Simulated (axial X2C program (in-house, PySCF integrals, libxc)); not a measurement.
## Spin–orbit effects down a group: molecules with At, CCSD

Calculated with an in-house relativistic program for diatomic molecules, spin-free (one-electron X2C) or two-component (2c: spin–orbit coupling with atomic mean-field Coulomb and Gaunt terms, which also bring small scalar terms), in Dyall basis sets with cores contracted in-house; open shells are unrestricted.

Basis sets: At dyall-cv3z, Br dyall-cv3z, Cl dyall-av3z, F dyall-av3z. Frozen shells (counts by l): AtF At 5s4p2d1f, F 1s, 24 electrons correlated; AtCl At 5s4p3d1f, Cl 2s1p, 14 electrons correlated; AtBr At 5s4p3d1f, Br 3s2p1d, 14 electrons correlated. Coupled cluster in natural virtuals with an MP2 remainder. Where the outer core of a metal is frozen, bonds come out longer and ionisation energies lower. Frozen cores can differ along the series, which adds to the trend.

```json
{"molecule": "AtF", "spin-free state": "M_S = 0, Λ = 0", "Re (Å)": "1.991", "ωe (cm⁻¹)": "598.1", "De (eV)": "2.74", "2c state": "Ω = 0", "Re 2c (Å)": "2.040", "ωe 2c (cm⁻¹)": "534.8", "De 2c (eV)": "2.45"}
{"molecule": "AtCl", "spin-free state": "M_S = 0, Λ = 0", "Re (Å)": "2.429", "ωe (cm⁻¹)": "361.4", "De (eV)": "2.05", "2c state": "Ω = 0", "Re 2c (Å)": "2.491", "ωe 2c (cm⁻¹)": "319.9", "De 2c (eV)": "1.71"}
{"molecule": "AtBr", "spin-free state": "M_S = 0, Λ = 0", "Re (Å)": "2.575", "ωe (cm⁻¹)": "242.6", "De (eV)": "1.77", "2c state": "Ω = 0", "Re 2c (Å)": "2.637", "ωe 2c (cm⁻¹)": "215.1", "De 2c (eV)": "1.25"}
```

Each entry is the lowest single determinant of a limited PBE0 search at one distance. De goes to single-determinant-based atoms at the same level (for ions the charge split of lowest energy) and is withheld (n/a) where an atom does not fit its ground term or J level. Main or longest-lived isotopes.

Cost: 6 timed runs behind this (inputs of 2 atoms) took 34 s to 9.8 min of wall time each (median 58 s), on 1 to 2 threads of various Arm Neoverse and Intel Xeon processors. The hosts were shared with other jobs, which can slow a run.
